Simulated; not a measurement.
Species: the lawrencium ion Lr58+. Configuration: [Kr] 4d9. All-electron calculation, non-relativistic Kohn-Sham, TPSS, spin-polarised, spherical densities, point nucleus; open shells are filled with parallel spins first (spin-orbit coupling, left out, can overturn this in heavy ions); meta-GGA in the generalised Kohn-Sham scheme; relativity is left out, which matters for an element this heavy. Program: a radial shooting solver on a logarithmic mesh with Libxc functionals.

Unscreened Slater integrals over Kohn-Sham orbitals (eV). They are taken over the spin-up orbitals. Empty in this configuration: 5s.

integral    value
F0(4d,4d)  89.175
F2(4d,4d)  45.532
F4(4d,4d)  31.096
F0(4d,4p)  86.867
F2(4d,4p)  44.317
G1(4d,4p)  53.001
G3(4d,4p)  34.518
F0(4d,4s)  86.029
G2(4d,4s)  40.000
F0(4d,5s)  59.509
G2(4d,5s)  5.9630
F0(4p,4p)  85.086
F2(4p,4p)  44.378
F0(4p,4s)  84.322
G1(4p,4s)  56.469
F0(4p,5s)  58.914
G1(4p,5s)  6.0294
F0(4s,4s)  83.648
F0(4s,5s)  58.674
G0(4s,5s)  4.4532
F0(5s,5s)  49.491

Derived for the open shells (J is the average intra-shell exchange parameter used in DFT+U). 4d: Racah B = F2/49 - 5 F4/441 = 0.5767 eV, C = 35 F4/441 = 2.468 eV, C/B = 4.28, F4/F2 = 0.683, J = (F2 + F4)/14 = 5.473 eV.

Time and hardware: the calculation behind this needed 0.15 s of wall time on one thread (processor not recorded).
